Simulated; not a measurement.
The numbers below are computed, except where a source is named.
Question: Excited configurations of Es2+: one electron is placed in a higher orbital outside [Rn] 5f10. The ground configuration is [Rn] 5f11. Code: a radial shooting solver on a logarithmic mesh with Libxc functionals. Model: Dirac Kohn-Sham, PBE, spin-unpolarised, spherical densities, finite nucleus; open shells fill j = l - 1/2 first; Fermi nuclear charge, rms radius 5.85 fm (estimated from 0.836 A^(1/3) + 0.57 fm). Excitation = E - E(ground); binding = E(ion) - E, where the ion is the core of charge +3; n* = 3/sqrt(2 binding) in atomic units, and the quantum defect is n - n*.

| outer orbital | excitation (eV) | binding (eV) | n* | quantum defect | eigenvalue (eV) | <r> (bohr) |
|---|---|---|---|---|---|---|
| 6f5/2 | 17.217 | 7.861 | 3.947 | 2.053 | -6.230 | 5.807 |
| 7s1/2 | 4.354 | 20.724 | 2.431 | 4.569 | -17.304 | 3.154 |
| 7p1/2 | 8.953 | 16.125 | 2.756 | 4.244 | -13.288 | 3.705 |
| 7d3/2 | 15.721 | 9.358 | 3.617 | 3.383 | -7.795 | 5.834 |

Estimate the row for 6d3/2.

Answer: excitation (eV) 5.654; binding (eV) 19.425; n* 2.511; quantum defect 3.489; eigenvalue (eV) -14.977; <r> (bohr) 2.480. The Delta-SCF ionisation energy is 25.078 eV (NIST Atomic Spectra Database: 22.7 eV, semi-empirical). Self-interaction in the functional shifts the binding energies and quantum defects, so they are the method's values and not measured ones. Spin polarisation and multiplet splitting are left out, so open shells lie too high by an amount that depends on their filling.

Beside tabulated values, note that spin-unpolarised runs miss the spin-polarisation part of the exchange energy of open shells.

Timing: 7 timed runs behind this took 0.15 to 0.18 s of wall time each (median 0.17 s), on one thread (processor not recorded).
